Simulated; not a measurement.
Reaction (substitution at a C–O bond): `COB(C)O` + `C=C(O)Cl` → `C=C(Cl)OC` + `CB(O)O`

Calculated with an electronic-structure code (gas phase, PBE0-D4/def2-TZVP geometries, no zero-point term in ΔE). CCSD(T)/CBS adds triple-zeta CCSD(T) − MP2 to the extrapolated MP2 energy (def2 sets, frozen cores). This one scheme is used for every species. Functionals use def2-TZVPP. B3LYP here is the variant with VWN-RPA as its local correlation; programs differ in this. Each species was taken in one conformer, which may not be the lowest.

**Question.** Is it downhill or uphill in electronic energy at CCSD(T)/CBS, and by how much? (An estimate is asked.)

**Answer.** Computed: Nearly level: ΔE = -0.01 eV.

**Question.** What do these levels give: PBE0-D4, B3LYP-D4, ωB97X-V, ωB97M-V, PBE0, HF/def2-TZVPP, CCSD/def2-TZVPP, CCSD(T)/def2-TZVPP, HF/def2-QZVPP, SCS-MP2/def2-QZVPP, HF/CBS(def2), MP2/CBS(def2)? (Best estimate.)

**Answer.** Computed: PBE0-D4 0.01, B3LYP-D4 -0.01, ωB97X-V 0.02, ωB97M-V 0.02, PBE0 0.02, HF/def2-TZVPP 0.02, CCSD/def2-TZVPP 0.01, CCSD(T)/def2-TZVPP -0.01, HF/def2-QZVPP 0.02, SCS-MP2/def2-QZVPP -0.01, HF/CBS(def2) 0.02, MP2/CBS(def2) -0.02 eV.

Largest T1 diagnostic among the species: 0.012.

Wall-clock times of runs on species here (7 to 12 atoms): PBE0-D4/def2-TZVPP single point (4 runs), 1.4 to 3.4 s each; PBE0-D4/def2-TZVP vibrational analysis (3 runs), 44 s to 3.3 min each. They ran on 2 to 4 threads of Arm Neoverse V2 or Intel Xeon Platinum 8559C (where recorded). Some hosts were shared, so the times are rough. The program was a development build.
